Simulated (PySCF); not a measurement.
# Ionisation energy of Po⁶⁹⁺ by level of theory

Po⁶⁹⁺ [Ne] 3s2 3p3 [3p1/2^2 3p3/2^1, M_J = 3/2] → Po⁷⁰⁺ [Ne] 3s2 3p2 [3p1/2^2, M_J = 0], as a difference of total energies. Computed with PySCF 2.14 in an even-tempered Gaussian basis (17 s from 25 bohr⁻², ratio 2.4; 14 p from 32 bohr⁻², ratio 2.4; 4 d from 110 bohr⁻², ratio 2.6; 4 f from 160 bohr⁻², ratio 2.6), with the two-component X2C-1e Hamiltonian. Correlated levels: 1s2 frozen; the 44 highest virtual spinors dropped. "Screened" scales the spin-orbit matrix elements by Boettger's factors to mimic the two-electron term; Breit and QED terms are absent.

```csv
method,ionisation energy (eV)
GHF (spin-free),8457.3
GMP2 (spin-free),8457.9
GHF (screened spin-orbit),8248.8
GMP2 (screened spin-orbit),8249.5
```

Breit and QED terms and the two-electron picture change are absent.

The spin-free rows relax to the high-spin LS determinant and lack the spin-orbit shift.

The labels give the starting determinants; with spin-orbit coupling the two ends relaxed to ⟨J²⟩ = 3.75, ⟨L²⟩ = 2.65, ⟨S²⟩ = 1.50 and ⟨J²⟩ = 0.00, ⟨L²⟩ = 1.37, ⟨S²⟩ = 1.37.

For comparison: 8240 ± 50 eV (theoretical estimate listed by NIST; NIST Atomic Spectra Database, ionization energies).
